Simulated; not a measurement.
Ligand exchange: SiH(CH3)(OH)2 + Al(CH3)2(OH)(OH2) → Si(CH3)(OH)3 + AlH(CH3)2(OH2)

Species: SiH(CH3)(OH)2, singlet; Al(CH3)2(OH)(OH2), singlet; Si(CH3)(OH)3, singlet; AlH(CH3)2(OH2), singlet. The partners trade H for OH: Si–H and Al–OH bonds give way to Si–OH and Al–H.

Shapes, held fixed at every level: PBE0-D4/def2-TZVP. Flexible molecules stand in one conformer, not always the lowest. Programs: an electronic-structure code. The zero-point and thermal change to 298 K, harmonic and unscaled (PBE0-D4/def2-TZVP), is -3.1 kJ/mol.

```csv
level,kind,ΔH(298 K) (kJ/mol),less CCSD(T)/CBS estimate,core time (sum over the molecules)
SPW92/def2-TZVPP,LDA,+27.6,+1.6,14 s
B3LYP-D4/def2-TZVPP,global hybrid,+26.3,+0.3,47 s
PBE0-D4/def2-TZVPP,global hybrid,+23.2,-2.8,30 s
r2SCAN0-D4/def2-TZVPP,global hybrid,+22.1,-3.9,48 s
MP2/def2-SVP,perturbation theory,+38.4,+12.4,–
CCSD(T)/def2-TZVPP,coupled cluster or CI,+25.3,-0.7,23 min
CCSD/def2-TZVPP,coupled cluster or CI,+23.8,-2.2,–
CCSD(T)/CBS estimate,coupled cluster or CI,+26.0,0.0,28 min
```

The highest level, CCSD(T)/CBS estimate, gives ΔH(298 K) = +26.0 kJ/mol; the levels span +22.1 to +38.4. The column of differences is taken from that level and isn't an error. No measured value is set beside it here. The CBS estimate extrapolates MP2 from def2-TZVPP and def2-QZVPP and adds CCSD(T) − MP2 in the triple-zeta set, cores frozen. Core time is wall time times threads, on shared x86 and Arm servers, and rough.

Cost: 28 of the runs behind this (inputs of 10 to 14 atoms) needed 0.7 s to 4.3 min of wall time each (median 4.5 s), on 2 to 4 threads of AMD EPYC 7R13 or Arm Neoverse V2 (where recorded), plus one NVIDIA H100 GPU for 2 of the runs. Some hosts and some GPUs were shared, so the times are rough. The program was a development build.
